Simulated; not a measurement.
Problem. The mean radii <r> (bohr) of the occupied orbitals of an atom or ion are listed with their occupations. Method: scalar-relativistic Kohn-Sham, B86b exchange with PBE correlation, spin-unpolarised, spherical densities, finite nucleus; Fermi nuclear charge, rms radius of each element as measured or else 0.836 A^(1/3) + 0.57 fm; computed with a radial shooting solver on a logarithmic mesh with Libxc functionals.

orbital  occ.       <r>
1s          2  0.008966
2s          2   0.03774
2p          6   0.03920
3s          2   0.09922
3p          6    0.1105
3d         10    0.1026
4s          2    0.2115
4p          6    0.2416
4d         10    0.2499
4f         14    0.2361
5s          2    0.4142
5p          6    0.4853
5d         10    0.5439
6s          2    0.8215
5f         14    0.6251
6p          6     1.024
6d         10     1.349
7s          2     1.869
7p          5     2.853

Name the element and its charge.

Solution. Z = 117, tennessine, charge 0: Ts in [Rn] 5f14 6d10 7s2 7p5. The 1s radius gives Z: for a bare nucleus <r> = (2 gamma + 1)/(2Z) with gamma = sqrt(1 - (Z/c)^2), 0.008723 bohr for Z = 117, and screening makes it slightly larger (0.008966 here). The occupations add up to 117, and the charge is Z minus that.

The run behind this took 0.28 s (wall time) on one thread (processor not recorded).
